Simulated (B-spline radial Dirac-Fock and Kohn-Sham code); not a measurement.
Level of theory: a relativistic independent-particle model: LDA orbitals of the hole state, radiative multipoles to third order, Auger rates from the Coulomb interaction with a continuum orbital, Dirac-Fock energies; a radial finite-basis atomic code. Free neutral atoms.

Question: Order these holes by fluorescence yield, smallest first.
A. Ts M5 (3d5/2)
B. Zn K (1s)
C. Pd L3 (2p3/2)
D. Bh M5 (3d5/2)
E. Sg K (1s)

Answer: C (0.0526), D (0.0796), A (0.106), B (0.482), E (0.983).

Values without a named source are computed, but for edge energies of neutral atoms, which are taken from tables.
